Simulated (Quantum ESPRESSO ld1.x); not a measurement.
The numbers below are computed, except where a source is named.
The fermium ion Fm64+, 36 electrons, occupied as [Kr] (the NIST ground configuration).

Level of theory: Dirac Kohn-Sham, PBEsol, spin-unpolarised, spherical densities, point nucleus (ld1.x of Quantum ESPRESSO 7.5).

Energy parts (eV):
part                    energy
total                  -855046
kinetic                1135697
electron-nucleus      -2122094
Hartree                 142008
exchange-correlation    -10657

Orbitals (lengths in bohr, moments of r in powers of bohr; r(90%) holds 90 % of the orbital's charge):
orbital  occ.  eigenvalue (eV)  <1/r>  r(90%)  small-component weight
1s1/2       2          -146478  144.9  0.0224                1.56e-01
2s1/2       2         -31434.9  37.39  0.0786                3.75e-02
2p1/2       2         -30515.0  37.17  0.0676                3.76e-02
2p3/2       4         -24650.4  25.15  0.0827                3.06e-02
3s1/2       2         -10893.0  13.63   0.188                1.34e-02
3p1/2       2         -10493.0  13.49   0.181                1.33e-02
3p3/2       4         -9063.66  10.29   0.207                1.13e-02
3d3/2       4         -8482.95  10.17   0.183                1.11e-02
3d5/2       6         -8204.75  9.588   0.190                1.07e-02
4s1/2       2         -5221.01  6.461   0.363                6.04e-03
4p1/2       2         -5042.60  6.364   0.359                5.95e-03
4p3/2       4         -4552.05  5.245   0.396                5.30e-03

The highest occupied level is 4p3/2 at -4552.1 eV. Summed over all electrons, <r^2> = 0.9940 bohr^2, which gives a Langevin (diamagnetic) susceptibility term of -0.787 x 10^-6 cm^3/mol. The density falls to 0.001 e/bohr^3 at r = 0.72 bohr. For comparison, the ionisation energy in NIST's Atomic Spectra Database is 4586 eV (theoretical). In exact Kohn-Sham theory the highest level is minus the ionisation energy, but local and semilocal functionals leave it too shallow, through self-interaction and a potential that decays too fast; potentials with the right tail come closer.

Timing: the run behind this needed 0.66 s of wall time on one thread (processor not recorded).
